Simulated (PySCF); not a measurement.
Cartesian coordinates (Å):
```xyz
13

Hf    -0.2371     0.1166     0.2448
F     -0.0826    -1.8049     0.2722
F      1.2865     0.8768    -0.6595
O     -0.2819     0.7679     2.0533
C     -0.3958     1.2737     3.3465
H     -1.3688     1.7768     3.4901
H      0.4039     2.0076     3.5504
H     -0.3155     0.4622     4.0913
O     -1.8368     0.6034    -0.7043
C     -3.0240     0.9976    -1.3176
H     -3.6414     1.6041    -0.6310
H     -3.6157     0.1172    -1.6249
H     -2.8159     1.6029    -2.2176
```
Charge 0, multiplicity 1.

**Question.** What charge on the central atom (Mulliken), HOMO–LUMO gap and HOMO does PBE-D3(BJ)/def2-TZVP // r2SCAN-D4/def2-SVP in PySCF give?

**Answer.** 
```yaml
charge on the central atom (Mulliken): 1.41 e
HOMO–LUMO gap: 5.90 eV
HOMO: -6.85 eV
```
